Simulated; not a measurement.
Candidate structures and what became of them. CH9NSi2, drawn as [SiH3]CN[SiH3]. Multiplicity 1 throughout.

Atoms are numbered as in this geometry, which each start damages in one way:

```xyz
13

Si     2.0253     0.8100    -0.1929
C      0.5107    -0.2875    -0.2368
N     -0.6487     0.4524     0.2598
Si    -2.1211    -0.5687     0.1133
H      3.1837     0.0641    -0.7061
H      1.7940     1.9961    -1.0305
H      2.2858     1.2295     1.1921
H      0.7061    -1.1864     0.3895
H      0.3534    -0.5949    -1.2938
H     -0.5121     0.6233     1.2828
H     -2.3641    -0.8844    -1.3023
H     -1.9361    -1.8155     0.8713
H     -3.2769     0.1620     0.6537
```
Charge 0, spin multiplicity 1.

Level of theory: B3LYP (VWN5)/def2-TZVP, restricted.

```csv
,start,first stationary point,final structure,point group,ΔE (kcal/mol)
A,bond N3-Si4 stretched by 0.5 A,minimum,same bonds,C1,0.0
B,all coordinates scaled by 1.20,minimum,same bonds,C1,0.0
C,all coordinates scaled by 0.85,minimum,same bonds,C1,0.0
D,all coordinates scaled by 1.40,minimum,same bonds,C1,0.0
E,"every atom displaced at random, sigma 0.10 A",minimum,same bonds,C1,0.0
F,H7 moved onto C2,minimum,same bonds,C1,0.0
G,positions of N3 and Si4 exchanged,very flat minimum,"lost C–N, N–H, Si–H, Si–H …; formed C–Si, N–H, N–H, N–H … (bonds: 2 C–H, 2 C–Si, 3 H–N, 4 H–Si, 1 N–Si)",C1,18.1
```

ΔE is the electronic energy of the final structure above the lowest one found. Bonds are judged by distance (1.2 times the sum of covalent radii, 1.32 for bridging hydrogen, 1.5 where pieces are held stiffly; atoms across a flat four-ring of two O, N, S or halogen bridges, and doubly bridged s-block atoms, are not joined). A few starts can't show that the lowest structure is among them.
